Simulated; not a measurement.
The gradient vanishes at this geometry of MoH6.

```xyz
7

Mo     0.0000     0.0000     0.0000
H      1.3265     0.0000     1.0811
H     -0.6633     1.1488     1.0811
H     -0.6633    -1.1488     1.0811
H      1.3265     0.0000    -1.0811
H     -0.6633     1.1488    -1.0811
H     -0.6633    -1.1488    -1.0811
```
Charge 0, spin multiplicity 1.

**Question.** Minimum or saddle, according to CCSD(T)/def2-TZVP with def2 ECPs, restricted, no frozen orbitals?

**Answer.** Saddle of order 3, 1463i, 441i, 441i cm⁻¹. Harmonic wavenumbers (cm⁻¹): 1463i, 441i, 441i, 62, 62, 772, 848, 848, 1054, 1892, 1892, 1905, 1908, 1908, 1970. The lowest imaginary mode moves all six hydrogens equally. Stepping along it and relaxing lowers the energy by 1.89 eV: the bonds are kept, in a shape that is six-coordinate with largest angles of 117° and 117° (that point against this one: H–Mo 1.63/1.68 against 1.71 Å; sorted bond angles differing by up to 31°), and the point group is then C3v (minimum). Frozen orbitals beyond the core potentials: 0.
